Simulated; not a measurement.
Relaxation of a periodic cell of 13 atoms, AlPt4S8 (surface 1T-PtS2 monolayer, adsorbate Al), to a largest force component of 0.03 eV/Å in at most 60 steps.

Computed with DFT PBE-D3(BJ), scalar-relativistic, plane waves, PAW. Settings: cutoff 420 eV, k mesh 2x2x1, gaussian smearing 0.02 eV, spin collinear.

```xyz
13
Lattice="7.1400 0.0000 0.0000 -3.5700 6.1834 0.0000 0.0000 0.0000 13.9000" Properties=species:S:1:pos:R:3
Pt 0.000 0.000 2.450
S 1.785 1.031 3.900
S 0.000 2.061 1.000
Pt -1.785 3.092 2.450
S 0.000 4.122 3.900
S -1.785 5.153 1.000
Pt 3.570 0.000 2.450
S 5.355 1.031 3.900
S 3.570 2.061 1.000
Pt 1.785 3.092 2.450
S 3.570 4.122 3.900
S 1.785 5.153 1.000
Al 1.709 3.152 5.120
```

Problem. Where does it end, and by what steps?

Solution. The forces met the threshold. Limits of this set-up: coarse k mesh, slab without dipole correction. After 5 steps the energy has fallen by 1.622 eV; S8 moved furthest, 0.24 Å.

| step | energy less start (eV) | largest force component (eV/Å) | accepted |
| --- | --- | --- | --- |
| 0 | 0.0000 | 2.204 | yes |
| 1 | -1.4547 | 0.760 | yes |
| 2 | -1.5891 | 0.372 | yes |
| 3 | -1.6135 | 0.261 | yes |
| 4 | -1.6213 | 0.076 | yes |
| 5 | -1.6224 | 0.022 | yes |

```xyz
13
Lattice="7.1400 0.0000 0.0000 -3.5700 6.1834 0.0000 0.0000 0.0000 13.9000" Properties=species:S:1:pos:R:3
Pt -0.030 0.018 2.445
S 1.777 1.058 3.732
S 0.044 2.070 1.174
Pt -1.790 3.064 2.424
S 0.014 4.115 3.722
S -1.795 5.160 1.227
Pt 3.592 0.020 2.424
S 5.347 1.037 3.659
S 3.526 2.088 1.171
Pt 1.785 3.093 2.428
S 3.544 4.117 3.732
S 1.800 5.112 1.174
Al 1.745 3.117 5.209
```

Whether the end is a true minimum wasn't checked by a vibrational analysis.

Run time: 70 s on 2 threads of AMD EPYC 7R13 Processor (Zen 3), on a shared host, peak memory 1.1 GiB.
